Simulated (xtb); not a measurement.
xtb input (GFN2-xTB):

```bash
xtb mol.xyz --gfn 2 --ohess tight --chrg 1 --uhf 0
```
mol.xyz:
```
4

Zr    -0.03765153     0.03568995     0.01778120
F      1.77070924    -0.36343317    -0.33137693
F     -0.75192954    -0.45495406     1.57743698
F     -1.00557530     0.86024402    -1.31659885
```

Output:

```
           -------------------------------------------------
          |                Calculation Setup                |
           -------------------------------------------------

           -------------------------------------------------
          |                 G F N 2 - x T B                 |
           -------------------------------------------------

        Reference                      10.1021/acs.jctc.8b01176
      * Hamiltonian:
        H0-scaling (s, p, d)           1.850000    2.230000    2.230000
        zeta-weighting                 0.500000
      * Dispersion:
        s8                             2.700000
        a1                             0.520000
        a2                             5.000000
        s9                             5.000000
      * Repulsion:
        kExp                           1.500000    1.000000
        rExp                           1.000000
      * Coulomb:
        alpha                          2.000000
        third order                    shell-resolved
        anisotropic                    true
        a3                             3.000000
        a5                             4.000000
        cn-shift                       1.200000
        cn-exp                         4.000000
        max-rad                        5.000000

          ...................................................
          :                      SETUP                      :
          :.................................................:
          :  # basis functions                  22          :
          :  # atomic orbitals                  21          :
          :  # shells                            9          :
          :  # electrons                        24          :
          :  max. iterations                   250          :
          :  Hamiltonian                  GFN2-xTB          :
          :  restarted?                      false          :
          :  GBSA solvation                  false          :
          :  PC potential                    false          :
          :  electronic temp.          300.0000000     K    :
          :  accuracy                    1.0000000          :
          :  -> integral cutoff          0.2500000E+02      :
          :  -> integral neglect         0.1000000E-07      :
          :  -> SCF convergence          0.1000000E-05 Eh   :
          :  -> wf. convergence          0.1000000E-03 e    :
          :  Broyden damping             0.4000000          :
          :  net charge                          1          :
          :  unpaired electrons                  0          :
          ...................................................

 iter      E             dE          RMSdq      gap      omega  full diag
   1    -15.5255317 -0.155255E+02  0.267E+01    3.07       0.0  T
   2    -15.5643464 -0.388147E-01  0.164E+01    4.23       1.0  T
   3    -15.5644732 -0.126769E-03  0.138E+00    4.08       1.0  T
   4    -15.5645554 -0.822180E-04  0.231E-01    4.17       1.0  T
   5    -15.5645570 -0.160819E-05  0.112E-01    4.18       1.0  T
   6    -15.5645572 -0.194499E-06  0.496E-02    4.19       1.0  T
[...]
                xx          xy          yy          xz          yz          zz
 q only:       -2.060       1.805       3.632       0.728       2.506      -1.572
  q+dip:       -3.097       2.706       5.469       1.086       3.753      -2.372
   full:       -4.253       3.747       7.478       1.523       5.212      -3.226

           -------------------------------------------------
          |                Geometry Summary                 |
           -------------------------------------------------

      molecular mass/u    :      148.2188511
   center of mass at/Å    :        0.0609109       0.2430204       0.0806682
  moments of inertia/u·Å² :        0.9908477E+02   0.9910547E+02   0.1649339E+03
rotational constants/cm⁻¹ :        0.1701334E+00   0.1700979E+00   0.1022084E+00

 * 3 selected distances

     #   Z          #   Z                                           value/Å
     1  40 Zr       2   9 F                                       1.8351784
     1  40 Zr       3   9 F                                       1.8351914 (max)
     1  40 Zr       4   9 F                                       1.8351382 (min)

 * 1 distinct bonds (by element types)

   Z      Z             #   av. dist./Å        max./Å        min./Å
   9 F   40 Zr          3     1.8351693     1.8351914     1.8351382

           -------------------------------------------------
          |               Frequency Printout                |
           -------------------------------------------------
 projected vibrational frequencies (cm⁻¹)
eigval :       -0.00    -0.00    -0.00     0.00     0.00     0.00
eigval :      112.42   154.38   154.41   543.92   586.69   586.75
 reduced masses (amu)
   1: 32.50   2: 45.40   3: 45.83   4: 34.75   5: 57.41   6: 40.78   7: 41.87   8: 27.08
   9: 27.08  10: 23.90  11: 34.03  12: 34.03
 IR intensities (km·mol⁻¹)
   1: 12.03   2:  2.29   3: 21.59   4:  3.05   5:  4.45   6: 15.61   7: 77.07   8: 24.52
   9: 24.51  10:  4.21  11: 39.23  12: 39.23
 Raman intensities (Ä⁴*amu⁻¹)
   1:  0.00   2:  0.00   3:  0.00   4:  0.00   5:  0.00   6:  0.00   7:  0.00   8:  0.00
   9:  0.00  10:  0.00  11:  0.00  12:  0.00
 output can be read by thermo (or use thermo option).
 writing <g98.out> molden fake output.
 recommended (thermochemical) frequency scaling factor: 1.0
           -------------------------------------------------
          |             Thermodynamic Functions             |
           -------------------------------------------------

c3v symmetry found (for desy threshold:  0.10E+00) used in thermo

          ...................................................
          :                      SETUP                      :
          :.................................................:
          :  # frequencies                           6      :
          :  # imaginary freq.                       0      :
          :  linear?                             false      :
          :  only rotor calc.                    false      :
          :  symmetry                              c3v      :
Note: The following floating-point exceptions are signalling: IEEE_DENORMAL
normal termination of xtb
          :  rotational number                       3      :
          :  scaling factor                  1.0000000      :
          :  rotor cutoff                   50.0000000 cm⁻¹ :
          :  imag. cutoff                  -20.0000000 cm⁻¹ :
          :.................................................:

    mode    ω/cm⁻¹     T·S(HO)/kcal·mol⁻¹    T·S(FR)/kcal·mol⁻¹   T·S(vib)
   ------------------------------------------------------------------------
       1    112.42    -0.96205 ( 96.23%)    -0.81617 (  3.77%)    -0.95655
       2    154.38    -0.78042 ( 98.91%)    -0.72230 (  1.09%)    -0.77979
       3    154.41    -0.78030 ( 98.91%)    -0.72224 (  1.09%)    -0.77967
   ------------------------------------------------------------------------

   temp. (K)  partition function   enthalpy   heat capacity  entropy
                                   cal/mol     cal/K/mol   cal/K/mol   J/K/mol
 298.15  VIB   10.5                 1575.716      8.953      9.942
         ROT  0.324E+05              888.752      2.981     23.621
         INT  0.341E+06             2464.469     11.934     33.563
         TR   0.175E+28             1481.254      4.968     40.872
         TOT                        3945.7225    16.9019    74.4354   311.4377

       T/K    H(0)-H(T)+PV         H(T)/Eh          T*S/Eh         G(T)/Eh
   ------------------------------------------------------------------------
    298.15    0.628791E-02    0.111599E-01    0.353667E-01   -0.242067E-01
   ------------------------------------------------------------------------

         :::::::::::::::::::::::::::::::::::::::::::::::::::::
         ::                  THERMODYNAMIC                  ::
         :::::::::::::::::::::::::::::::::::::::::::::::::::::
         :: total free energy         -15.557065095597 Eh   ::
         ::.................................................::
         :: total energy              -15.532858366154 Eh   ::
         :: zero point energy           0.004872023116 Eh   ::
         :: G(RRHO) w/o ZPVE           -0.029078752559 Eh   ::
         :: G(RRHO) contrib.           -0.024206729444 Eh   ::
         :::::::::::::::::::::::::::::::::::::::::::::::::::::

optimized geometry written to: xtbopt.xyz

           -------------------------------------------------
          | TOTAL ENERGY              -15.532858366154 Eh   |
          | TOTAL ENTHALPY            -15.521698433998 Eh   |
          | TOTAL FREE ENERGY         -15.557065095597 Eh   |
          | GRADIENT NORM               0.000030007739 Eh/α |
          | HOMO-LUMO GAP               4.732145997727 eV   |
           -------------------------------------------------

------------------------------------------------------------------------
------------------------------------------------------------------------
 total:
 SCF:
 ANC optimizer:
 analytical hessian:
```
